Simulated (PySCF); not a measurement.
## SMILES N#C[SiH2][C@H]1C[Si@@H]1[Se][SiH3], C3H9NSeSi3

Geometry (Å), atoms numbered from 1 in this order:
```xyz
17

N    -3.3274   -2.8408    0.9998
C    -3.0293   -1.8177    0.5799
Si   -2.5470   -0.1561   -0.1222
C    -0.6814   -0.0246    0.0596
C    -0.0166    1.3025   -0.3856
Si    0.2198    0.9141    1.4385
Se    2.2290    0.1866    2.2318
Si    3.3217   -0.4810    0.3372
H    -3.2447    0.8682    0.6589
H    -2.9779   -0.1534   -1.5250
H    -0.1610   -0.9025   -0.3152
H    -0.6981    2.0878   -0.6808
H     0.7986    1.2053   -1.0912
H    -0.4869    1.6420    2.4741
H     3.5916    0.7005   -0.4773
H     2.4662   -1.4184   -0.3839
H     4.5364   -1.1006    0.8410
```

Computed with PySCF, TDDFT BHandHLYP/def2-SVPD circular dichroism and optical rotation, one conformer, gas phase. Geometry: GFN2-xTB.

The molecule is flexible and this is one conformer; a measurement averages over conformers. The calculation is non-relativistic, which matters for the atoms heavier than Zn.

**Question.** Draw the ECD and absorption spectra from the lowest 8 states, each a Gaussian of half-width 0.35 eV at 1/e height.

**Answer.** 
```csv
E (eV),λ (nm),Δε (L mol⁻¹ cm⁻¹),ε (L mol⁻¹ cm⁻¹)
4.71,263,+0.09,166
4.86,255,+0.37,476
5.01,247,+1.12,955
5.16,240,+2.61,1400
5.31,233,+5.07,1740
5.46,227,+9.21,2490
5.61,221,+15.56,4330
5.76,215,+21.65,6700
5.91,210,+22.99,7710
6.06,205,+19.98,6320
6.21,200,+17.80,3750
6.36,195,+17.21,1770
6.51,190,+13.80,875
```
Δε uses R in velocity form, ε uses f in length form. Only the states computed contribute, so the short-wavelength end is incomplete.

Timing: the PySCF run behind this (17 atoms in its input) took 2.5 min on one thread of Arm Neoverse V2, with a peak memory of 1.2 GiB. The host was shared with other jobs, which can slow a run.
